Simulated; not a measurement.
Neutral fluorine, 9 electrons, occupied as [He] 2s2 2p3 3s2 (not the ground configuration). All-electron calculation, scalar-relativistic Kohn-Sham, PW91, spin-unpolarised, spherical densities, point nucleus. Program: a radial shooting solver on a logarithmic mesh with Libxc functionals.

Normalised radial functions P(r) = r R(r), r in bohr:

r,2s,2p,3s
0.009113,0.1117,0.0020,0.0290
0.01168,0.1397,0.0033,0.0363
0.01485,0.1724,0.0052,0.0447
0.01902,0.2124,0.0084,0.0551
0.02418,0.2571,0.0132,0.0667
0.03099,0.3087,0.0210,0.0801
0.0394,0.3617,0.0326,0.0938
0.05049,0.4155,0.0510,0.1077
0.06418,0.4597,0.0777,0.1190
0.08225,0.4865,0.1182,0.1256
0.1046,0.4806,0.1740,0.1235
0.134,0.4245,0.2534,0.1081
0.1717,0.3009,0.3584,0.0747
0.2183,0.1074,0.4845,0.0228
0.2797,-0.1642,0.6338,-0.0492
0.3556,-0.4698,0.7825,-0.1283
0.4556,-0.7772,0.9168,-0.2025
0.5792,-0.9982,0.9965,-0.2433
0.7423,-1.0805,0.9946,-0.2271
0.9436,-0.9935,0.8980,-0.1397
1.209,-0.7664,0.7152,0.0193
1.537,-0.4950,0.4991,0.2106
1.97,-0.2523,0.2901,0.3991
2.504,-0.1027,0.1422,0.5284
3.209,-0.0297,0.0535,0.5645
4.112,-0.0058,0.0146,0.4865
5.228,-0.0007,0.0028,0.3370
6.699,0.0000,0.0003,0.1828
8.516,0.0000,0.0000,0.0809
10.91,0.0000,0.0000,0.0232

2s: eigenvalue -50.989 eV, 1 radial node at r = 0.242 bohr, <r> = 0.924 bohr, 90 % of the charge inside 1.46 bohr. 2p: eigenvalue -32.072 eV, 0 radial nodes, <r> = 0.908 bohr, 90 % of the charge inside 1.53 bohr. 3s: eigenvalue -4.105 eV, 2 radial nodes at r = 0.238, 1.18 bohr, <r> = 3.67 bohr, 90 % of the charge inside 5.57 bohr.

The run behind this took 0.05 s of wall time on one thread (processor not recorded).
